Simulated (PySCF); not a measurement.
**PBE0 beside CCSD(T) along the second period: bonds to At**

PBE0 and CCSD(T) in PySCF with def2-SVPD on every atom (core potentials on At), for the lowest determinant that a PBE0 search found; no spin–orbit coupling.

```tsv
molecule	state (unpaired electrons)	PBE0 Re (Å)	PBE0 ωe (cm⁻¹)	PBE0 De (eV)	CCSD(T) Re (Å)	CCSD(T) ωe (cm⁻¹)	CCSD(T) De (eV)
LiAt	singlet (closed shell)	2.482	463	3.46	?	?	?
BeAt	doublet (σ ↑)	2.301	552	2.55	2.338	530	1.79
BAt	singlet (closed shell)	2.234	544	3.43	2.250	527	3.14
AtC	doublet (π ↑)	2.146	594	2.69	2.179	554	2.24
AtN	triplet (π ↑↑)	2.105	569	1.72	2.160	492	1.21
AtF	singlet (closed shell)	2.042	585	2.73	2.060	563	2.67
```

Task: Estimate the CCSD(T) values of LiAt by adding the mean shift from PBE0 to CCSD(T) of the other rows, and compare with the calculation.

Result: The mean shifts are +3.2 pm, -36 cm⁻¹ and -0.41 eV, which give 2.514 Å, 427 cm⁻¹ and 3.05 eV. CCSD(T)/def2-SVPD gives Re = 2.529 Å, ωe = 443 cm⁻¹, De = 3.31 eV.

Task: What are the mean differences of PBE0 from CCSD(T) over the whole series?

Result: Re -3.4 pm, ωe +33 cm⁻¹, De +0.37 eV.

In a basis of this size CCSD(T) is itself not converged; it tends to give bonds that are too long and too weak.

Correlated steps freeze the inner cores (4 to 5 orbitals); shallow outer-core shells are correlated. UHF and ROHF references stand side by side, which adds small steps between rows. Correlated levels converge slowly with the basis: in double zeta they bind strong bonds too weakly, by up to about 1 eV, and carry superposition errors of some tenths. These are scalar-relativistic numbers at best; spin–orbit coupling would shift them, the dissociation energy most. Where the molecule has an RHF reference, its open-shell atoms are computed with UHF. The CCSD T1 diagnostic is raised in BAt, a sign that a single reference may not be enough there. States were picked by a PBE0 search and need not be the measured ground states.
